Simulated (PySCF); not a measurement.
Simulated characterisation data

[PySCF 2.14: σ from GIAO-PBE0/pcSseg-1; GFN2-xTB geometry; isolated molecule; single conformer; averaged over atoms made equivalent by symmetry, fast rotation or ring inversion; no relativistic terms]

Scale: TMS for ¹H, ¹³C (reference shieldings calculated alike). Where no couplings were computed, multiplicities follow the n + 1 count of equivalent neighbours, and m marks all less simple cases (inequivalent or close neighbours, rings, F or P nearby). Shifts are as computed. Against solution values, carbons near 30 ppm lie about +3 ppm off and those near 130 ppm about +5 ppm. Of 1211 compounds with measured shifts, 218 miss one by over three times the rms of a fit or turn the order of signals round; such compounds aren't used in these exercises. OH and NH positions are gas-phase values without hydrogen bonding to other molecules.

Compound 1 (C$_{9}$H$_{10}$N$_{2}$). ¹H NMR (500 MHz, computed): δ 6.93 (m, 1H), 6.57 (s, 1H), 5.90 (m, 1H), 5.50 (m, 1H), 4.89 (d, 2H), 2.59 (s, 3H), 1.80 (t, 1H). ¹³C{¹H} NMR (computed): δ 154.5, 143.1, 138.9, 118.3, 108.8, 83.6, 80.9, 41.8, 13.3. Structure: `C#CCn1nc(C=C)cc1C`.

Compound 2 (C$_{5}$H$_{8}$N$_{2}$O). ¹H NMR (500 MHz, computed): δ 8.65 (br s, 1H), 6.80 (s, 1H), 3.84 (s, 3H), 2.39 (s, 3H). ¹³C{¹H} NMR (computed): δ 152.9 (C), 140.6 (C), 111.1 (CH), 58.7 (CH3), 13.5 (CH3). Structure: SMILES COc1c[nH]nc1C.

Compound 3 (C$_{5}$H$_{8}$O). ¹H NMR (500 MHz, computed): δ 3.05 (m, 2H), 1.98 (m, 2H), 1.55 (m, 1H), 1.40 (m, 1H), 1.31 (m, 2H). ¹³C{¹H} NMR (computed): δ 53.7, 30.6, 21.4. Structure: `C1C[C@@H]2O[C@@H]2C1`.

Compound 4 (C$_{5}$H$_{8}$N$_{2}$O). ¹H NMR (500 MHz, computed): δ 7.24 (br s, 1H), 6.82 (m, 1H), 6.56 (m, 1H), 4.59 (q, 2H), 1.59 (t, 3H). ¹³C{¹H} NMR (computed): δ 157.7 (C), 130.3 (CH), 113.0 (CH), 67.7 (CH2), 15.9 (CH3). Structure: SMILES CCOc1ncc[nH]1.

Compound 5 (C$_{5}$H$_{8}$N$_{2}$O). ¹H NMR (500 MHz, computed): δ 6.87 (m, 1H), 6.33 (m, 1H), 3.98 (s, 3H), 3.51 (s, 3H). ¹³C{¹H} NMR (computed): δ 154.8, 133.0, 108.2, 58.1, 30.1. Structure: SMILES COc1cncn1C.

Cost: 5 timed runs behind this (PBE0/pcSseg-1 NMR shielding; inputs of 14 to 21 atoms) took 10 s to 2.5 min of wall time each (median 24 s), on one thread of Arm Neoverse V1 or Intel Xeon at 2.7 GHz (where recorded). Some hosts were shared, so the times are rough.
